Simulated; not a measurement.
Am4+, 91 electrons, occupied as [Rn] 5f5 (the NIST ground configuration). Method: scalar-relativistic Kohn-Sham, LDA (Slater exchange, Perdew-Wang correlation), spin-polarised, spherical densities, finite nucleus; open shells are filled with parallel spins first (spin-orbit coupling, left out, can overturn this in heavy ions); Fermi nuclear charge, rms radius 5.9048 fm; computed with a radial shooting solver on a logarithmic mesh with Libxc functionals.

Normalised radial functions P(r) = r R(r), r in bohr:

```
   r/bohr * 5f up (the largest magnitude, 0.992, reaches the edge; | marks zero)
0.0009447                             *
 0.001091                             *
  0.00126                             *
 0.001467                             *
 0.001694                             *
 0.001956                             *
 0.002259                             *
  0.00263                             *
 0.003038                             *
 0.003508                             *
 0.004052                             *
 0.004717                             *
 0.005447                             *
 0.006291                             *
 0.007265                             *
 0.008458                             *
 0.009768                             *
  0.01128                             *
  0.01303                             *
  0.01505                             *
  0.01752                             *
  0.02023                             *
  0.02336                             *
  0.02698                             *
  0.03141                             *
  0.03628                             *
  0.04189                             |*
  0.04838                             |*
  0.05632                             |*
  0.06505                             | *
  0.07512                             |  *
  0.08676                             |   *
    0.101                             |     *
   0.1166                             |      *
   0.1347                             |        *
   0.1556                             |          *
   0.1811                             |            *
   0.2092                             |             *
   0.2416                             |             *
    0.279                             |           *
   0.3222                             |        *
   0.3751                             |   *
   0.4332                          *  |
   0.5003                    *        |
   0.5777             *               |
   0.6726       *                     |
   0.7768    *                        |
   0.8971  *                          |
    1.036  *                          |
    1.206     *                       |
    1.393        *                    |
    1.609            *                |
    1.858                *            |
    2.163                    *        |
    2.498                       *     |
    2.885                         *   |
    3.331                           * |
    3.878                            *|
    4.479                             *
    5.173                             *
```

5f up: eigenvalue -46.123 eV, 1 radial node at r = 0.409 bohr, <r> = 1.18 bohr, 90 % of the charge inside 1.84 bohr.

The calculation behind this took 0.41 s on one thread (processor not recorded).
